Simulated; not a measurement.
The numbers below are computed, except where a source is named.
The protactinium ion Pa2+, 89 electrons, occupied as [Rn] 5f1 6d1 7s1 (not the ground configuration). Code: a radial shooting solver on a logarithmic mesh with Libxc functionals. Model: Dirac Kohn-Sham, BLYP, spin-unpolarised, spherical densities, point nucleus; open shells fill j = l - 1/2 first.

Unscreened Slater integrals over Kohn-Sham orbitals (hartree). Large and small components are both included. Empty in this configuration: 5f7/2.

\begin{tabular}{lr}
integral & value \\ \hline
F0(7s1/2,7s1/2) & 0.25933 \\
F0(7s1/2,6d3/2) & 0.28854 \\
G2(7s1/2,6d3/2) & 0.10063 \\
F0(7s1/2,5f5/2) & 0.32162 \\
G3(7s1/2,5f5/2) & 0.025547 \\
F0(7s1/2,6p3/2) & 0.31038 \\
G1(7s1/2,6p3/2) & 0.039114 \\
F0(7s1/2,5f7/2) & 0.32072 \\
G3(7s1/2,5f7/2) & 0.026777 \\
F0(6d3/2,6d3/2) & 0.34516 \\
F2(6d3/2,6d3/2) & 0.18492 \\
F0(6d3/2,5f5/2) & 0.41519 \\
F2(6d3/2,5f5/2) & 0.15324 \\
G1(6d3/2,5f5/2) & 0.10137 \\
G3(6d3/2,5f5/2) & 0.074596 \\
F0(6d3/2,6p3/2) & 0.39363 \\
F2(6d3/2,6p3/2) & 0.19476 \\
G1(6d3/2,6p3/2) & 0.22247 \\
G3(6d3/2,6p3/2) & 0.13965 \\
F0(6d3/2,5f7/2) & 0.41339 \\
F2(6d3/2,5f7/2) & 0.15549 \\
G3(6d3/2,5f7/2) & 0.077842 \\
G5(6d3/2,5f7/2) & 0.058103 \\
F0(5f5/2,5f5/2) & 0.63631 \\
F2(5f5/2,5f5/2) & 0.31434 \\
F4(5f5/2,5f5/2) & 0.20369 \\
F0(5f5/2,6p3/2) & 0.53119 \\
F2(5f5/2,6p3/2) & 0.24363 \\
G2(5f5/2,6p3/2) & 0.17032 \\
G4(5f5/2,6p3/2) & 0.12472 \\
F0(5f5/2,5f7/2) & 0.62901 \\
F2(5f5/2,5f7/2) & 0.31041 \\
F4(5f5/2,5f7/2) & 0.20102 \\
G2(5f5/2,5f7/2) & 0.31012 \\
G4(5f5/2,5f7/2) & 0.20087 \\
G6(5f5/2,5f7/2) & 0.14677 \\
F0(6p3/2,6p3/2) & 0.48037 \\
F2(6p3/2,6p3/2) & 0.26322 \\
F0(6p3/2,5f7/2) & 0.52737 \\
F2(6p3/2,5f7/2) & 0.24450 \\
G2(6p3/2,5f7/2) & 0.17469 \\
G4(6p3/2,5f7/2) & 0.12733 \\
F0(5f7/2,5f7/2) & 0.62194 \\
F2(5f7/2,5f7/2) & 0.30678 \\
F4(5f7/2,5f7/2) & 0.19859 \\
F6(5f7/2,5f7/2) & 0.14506 \\
\end{tabular}

The calculation behind this took 0.24 s of wall time on one thread (processor not recorded).
